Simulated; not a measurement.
Question: All-electron calculation, scalar-relativistic Kohn-Sham, PBE, spin-polarised, spherical densities, finite nucleus; open shells are filled with parallel spins first (spin-orbit coupling, left out, can overturn this in heavy ions); Fermi nuclear charge, rms radius of each element as measured or else 0.836 A^(1/3) + 0.57 fm. Program: a radial shooting solver on a logarithmic mesh with Libxc functionals. Response by self-consistent Sternheimer equations with the Hartree and adiabatic LDA kernel, the relativistic mass of each level held fixed and spin-orbit coupling left out. For heavy and open-shell atoms this level of theory can miss by tens of per cent. Estimate the static dipole polarisabilities of Ra3+ ([Hg] 6p5) and Os+ ([Xe] 4f14 5d6 6s1) and the C6 coefficients of the three pairs.

Answer: alpha = 10.53 and 26.60 bohr^3; C6 = 81.95 (Ra3+-Ra3+), 128.0 (Ra3+-Os+), 220.9 (Os+-Os+) hartree bohr^6.

Timing: of two timed runs behind this, the shorter needed 3.2 s of wall time and the longer 3.4 s, on one thread (processor not recorded).
